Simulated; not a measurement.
The numbers below are computed, except where a source is named.
Ionisation of neutral plutonium, [Rn] 5f6 7s2, to Pu+, [Rn] 5f6 7s1, under several functionals. Dirac Kohn-Sham, spin-unpolarised, spherical densities, finite nucleus; open shells fill j = l - 1/2 first; a radial shooting solver on a logarithmic mesh with Libxc functionals.

functional,E(Pu) (hartree),Exc (hartree),IE (eV),-e(HOMO) (eV),<r> HOMO (bohr),IE error (eV)
SOGGA,-29661.8641,-490.1893,6.213,2.035,1.432,+0.188
Wu-Cohen GGA,-29668.0594,-496.4399,6.313,2.093,1.433,+0.287
OLYP,-29679.2406,-507.9132,5.903,2.127,1.411,-0.122
"LDA (Slater exchange, VWN5 correlation)",-29655.1443,-483.4166,6.538,2.251,1.432,+0.512
exchange-only PBE,-29663.9188,-492.2379,5.743,1.162,1.451,-0.282
B86b exchange with PBE correlation,-29671.6066,-500.0154,6.327,2.098,1.432,+0.301
HCTH/407,-29684.8653,-513.7262,6.241,2.551,1.402,+0.215

NIST Atomic Spectra Database: 6.026 eV (measured). Closest: OLYP. The Delta-SCF values span 0.79 eV, the total energies 29.72 hartree. The highest occupied level is 5f5/2. Spin polarisation and multiplet splitting are left out, so open shells lie too high by an amount that depends on their filling.

Beside tabulated values, note that spin-unpolarised runs miss the spin-polarisation part of the exchange energy of open shells.

Run times: 14 timed runs behind this needed 0.18 to 0.2 s of wall time each (median 0.19 s), on one thread (processor not recorded).
